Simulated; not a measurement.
Results of a calculation; reference values are marked as such.
Numerical settings for neutral hassium, [Rn] 5f14 6d6 7s2. Code: a radial shooting solver on a logarithmic mesh with Libxc functionals. Model: Dirac Kohn-Sham, LDA (Slater exchange, Perdew-Wang correlation), spin-unpolarised, spherical densities, point nucleus; open shells are shared between the two j in proportion to 2j + 1. The defaults (mesh step 0.008 in ln r, mesh end at 40 bohr or more with all orbitals vanishing there, Anderson mixing 0.5 over 9 steps, residual threshold near 1e-9 with the energy settled to 1e-9 hartree or 1e-11 of itself, here a cap of 69 iterations) give E = -42943.855 hartree and 6d5/2 at -4.671 eV in 15 iterations. Run on one thread of a shared host, so times are rough (Intel(R) Xeon(R) Platinum 8488C): 0.35 s of CPU time, 0.35 s wall, 15 iterations on 2728 mesh points. Changes against that run (0 stands for a change within the tolerance of the run):

| setting | iterations | converged | E (mhartree) | e(6d5/2) (meV) | CPU (s) |
|---|---|---|---|---|---|
| mesh step in ln r 0.2 | 4 | no | diverged | - | 0.02 |
| mesh step in ln r 0.012 | 15 | yes | 0 | 0 | 0.25 |
| mesh step in ln r 0.003 | 15 | yes | 0 | 0 | 1 |
| mesh end (bohr) 12 | 15 | yes | +0.00947 | +1.17 | 0.37 |
| mesh end (bohr) 400 | 15 | yes | 0 | 0 | 0.35 |
| residual threshold 0.001 | 10 | yes | 0 | -1.87 | 0.26 |
| residual threshold 0.1 | 10 | yes | 0 | -1.87 | 0.32 |
| mixing 1 | 13 | yes | 0 | 0 | 0.38 |
| linear mixing, mixing 0.8 | 69 | no | +6.02e+04 | -1.24e+05 | 3.8 |
| linear mixing, mixing 1 | 69 | no | +3.42e+05 | -9.32e+05 | 6.6 |
| mixing history 3 | 18 | yes | 0 | 0 | 0.45 |
| iteration cap 8 | 8 | no | 0 | -10.6 | 0.24 |

No run marked as converged misses the energy by more than 1 mhartree. A mesh that ends early acts as a hard wall.
